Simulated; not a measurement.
**Energy profile**

The step: C₂H₈Si (CC[SiH3]) + H₂S → SiH₄S ([SiH3][SH]) + C₂H₆ (CC); bonds formed: Si1–S8, C2–H7; bonds broken: Si1–C2, H7–S8 (atoms numbered as in the saddle structure below).

```xyz
14
angstrom
Si 0.0170 0.1030 1.3887
C 0.4959 -0.2073 -0.6953
C -0.5500 -1.1850 -1.1926
H 1.0387 0.7250 2.2596
H -1.4290 0.1059 1.6998
H 0.3596 -1.3620 1.4948
H 0.0607 0.9071 -0.1735
S -0.5028 2.4668 0.5573
H 0.7613 0.5058 -1.4890
H 1.4410 -0.6664 -0.3952
H -0.7757 -1.9452 -0.4422
H -1.4769 -0.6638 -1.4417
H -0.2033 -1.6975 -2.0926
H 0.7634 2.9135 0.5220
```

Electronic energies by CCSD(T) at an estimated basis limit (MP2 extrapolated from triple and quadruple zeta, plus CCSD(T) − MP2 in triple zeta), on PBE0-D4/def2-TZVP structures; C2H10SSi, singlet; no counterpoise correction. Program: an electronic-structure code. Basis: def2-TZVPP and def2-QZVPP. Cores are frozen in the correlated methods. Extrapolation: Hartree–Fock as exp(−7.88 √X), correlation as X^−2.97.

Question: Give the profile in eV, counted from the separated reactants. (Judge from chemistry; the value comes from the calculation.)

Answer: By the calculation:
```
                                                                                                                                                point      eV
                separated: C2H8Si (linked as [CH3][CH2][SiH3]; Si1, C2, C3, H4, H5, H6, H9, H10, H11, H12, H13; singlet) + H2S (H7, S8, H14; singlet)   0.000
                                                                                                                                      start structure  -0.080
                                                                                                                                               saddle   2.301
                                                                                                                                        end structure  -0.735
separated: SiH4S (linked as [SiH3][SH]; Si1, H4, H5, H6, S8, H14; singlet) + C2H6 (linked as [CH3][CH3]; C2, C3, H7, H9, H10, H11, H12, H13; singlet)  -0.665
```

T1 diagnostic: at most 0.012.

For scale, one of the runs: CCSD(T)/def2-TZVPP, 286 basis functions, launched by `dft run in.yaml --threads 8 --pin off --events-out ev --progress --plain --max-ram 19148MiB`. Time: 25 s of wall clock on 8 CPU threads of an Intel Xeon 6975P-C; the host was shared. Peak host memory: 8.9 GiB.
